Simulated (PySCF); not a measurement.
Ga2(mu-AsH2)2(H)4 (As2Ga2H8), SMILES [GaH2][AsH2].[AsH2][GaH2] (of the two monomers; the molecule is their bridged dimer), neutral, multiplicity 1.

Coordinates come from a PBE-D3(BJ)/def2-SVP optimisation. The isomer is the one that the SMILES or the coordinates give; other isomers of the formula were not compared.

Two levels are set side by side: TDA-PBE/def2-SVPD (PySCF) and TDA-M06-2X/def2-SVPD (PySCF). Vertical, same geometry. The lowest singlet is HOMO→LUMO 81 %, HOMO→LUMO+1 18 % with PBE and HOMO→LUMO 86 % with the other functional; states are paired by order. Differences are taken from unrounded values.

```
quantity                               TDA-PBE
-------------------------------------  -------
lowest singlet excitation (eV)            4.33
lowest triplet excitation (TDA) (eV)      3.97
first bright state (f over 0.05) (eV)     4.94
its oscillator strength                   0.41
```

These are the TDA-PBE values. What does TDA-M06-2X give? (Estimate from the structure and the level; the computed values follow.)


| quantity | TDA-M06-2X | TDA-PBE minus TDA-M06-2X |
|---|---|---|
| lowest singlet excitation (eV) | 5.29 | -0.97 |
| lowest triplet excitation (TDA) (eV) | 4.78 | -0.81 |
| first bright state (f over 0.05) (eV) | 5.78 | -0.84 |
| its oscillator strength | 0.24 | 0.18 |

Functionals without exact exchange tend to place singlet excitations lower, as here. Differences between two approximate levels are no errors against the true value.

Rough cost on one machine, each run with all the roots and properties that it gave: TDA-M06-2X against TDA-PBE about 8 times.
